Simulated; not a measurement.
Values are calculated unless marked as measured or tabulated.
All-electron atom: the astatine ion At2+ in [Hg] 6p3. Level of theory: scalar-relativistic Kohn-Sham, SCAN, spin-polarised, spherical densities, finite nucleus; open shells are filled with parallel spins first (spin-orbit coupling, left out, can overturn this in heavy ions); meta-GGA in the generalised Kohn-Sham scheme; Fermi nuclear charge, rms radius 5.5391 fm (a radial shooting solver on a logarithmic mesh with Libxc functionals).

Radial electron density D(r) = 4 pi r^2 rho(r):

| r (bohr) | D(r) (e/bohr) | spin D(r) |
|---|---|---|
| 0.0006878 | 8.626 | -0.0000511 |
| 0.0007943 | 10.63 | -0.0000622 |
| 0.0009247 | 13.21 | -0.0000761 |
| 0.001076 | 16.34 | -0.0000921 |
| 0.001253 | 20.14 | -0.000110 |
| 0.001447 | 24.42 | -0.000129 |
| 0.001685 | 29.76 | -0.000148 |
| 0.001961 | 36.03 | -0.000166 |
| 0.002283 | 43.26 | -0.000176 |
| 0.002637 | 51.02 | -0.000174 |
| 0.00307 | 60.10 | -0.000146 |
| 0.003574 | 69.94 | -0.0000752 |
| 0.004128 | 79.70 | 0.0000583 |
| 0.004805 | 90.05 | 0.000310 |
| 0.005594 | 99.89 | 0.000738 |
| 0.006512 | 108.5 | 0.00143 |
| 0.007521 | 114.8 | 0.00245 |
| 0.008755 | 119.0 | 0.00405 |
| 0.01019 | 120.0 | 0.00640 |
| 0.01187 | 118.1 | 0.00971 |
| 0.0137 | 114.2 | 0.0139 |
| 0.01595 | 109.4 | 0.0196 |
| 0.01857 | 106.3 | 0.0265 |
| 0.02162 | 107.2 | 0.0339 |
| 0.02497 | 113.4 | 0.0405 |
| 0.02907 | 125.7 | 0.0452 |
| 0.03384 | 141.4 | 0.0453 |
| 0.03908 | 155.1 | 0.0392 |
| 0.0455 | 162.8 | 0.0259 |
| 0.05297 | 160.0 | 0.00859 |
| 0.06166 | 148.1 | -0.00553 |
| 0.07121 | 134.9 | -0.00685 |
| 0.0829 | 127.9 | 0.0107 |
| 0.09651 | 133.2 | 0.0440 |
| 0.1124 | 146.3 | 0.0746 |
| 0.1298 | 154.2 | 0.0776 |
| 0.1511 | 146.2 | 0.0452 |
| 0.1759 | 122.3 | 0.00270 |
| 0.2031 | 98.85 | -0.000554 |
| 0.2364 | 88.96 | 0.0572 |
| 0.2752 | 96.05 | 0.134 |
| 0.3204 | 105.5 | 0.144 |
| 0.3701 | 101.6 | 0.0661 |
| 0.4308 | 81.63 | -0.0121 |
| 0.5015 | 56.89 | 0.0530 |
| 0.5839 | 39.71 | 0.251 |
| 0.6743 | 32.43 | 0.393 |
| 0.785 | 29.30 | 0.332 |
| 0.9139 | 25.54 | 0.0632 |
| 1.064 | 19.68 | -0.119 |
| 1.229 | 13.91 | 0.107 |
| 1.43 | 9.306 | 0.711 |
| 1.665 | 6.385 | 1.34 |
| 1.923 | 4.625 | 1.75 |
| 2.239 | 3.218 | 1.76 |
| 2.606 | 2.021 | 1.38 |
| 3.034 | 1.081 | 0.846 |
| 3.504 | 0.4938 | 0.420 |
| 4.079 | 0.1708 | 0.154 |
| 4.749 | 0.04472 | 0.0420 |
| 5.529 | 0.008571 | 0.00825 |
| 6.385 | 0.001294 | 0.00127 |
| 7.433 | 0.0001189 | 0.000118 |

D(r) has 4 maxima, at r = 0.00995, 0.0474, 0.132, 0.334 bohr, and minima at 0.0195, 0.0836, 0.236 bohr, inside which lie 1.86, 10.90, 30.05 electrons.

The run behind this took 0.36 s on one thread (processor not recorded).
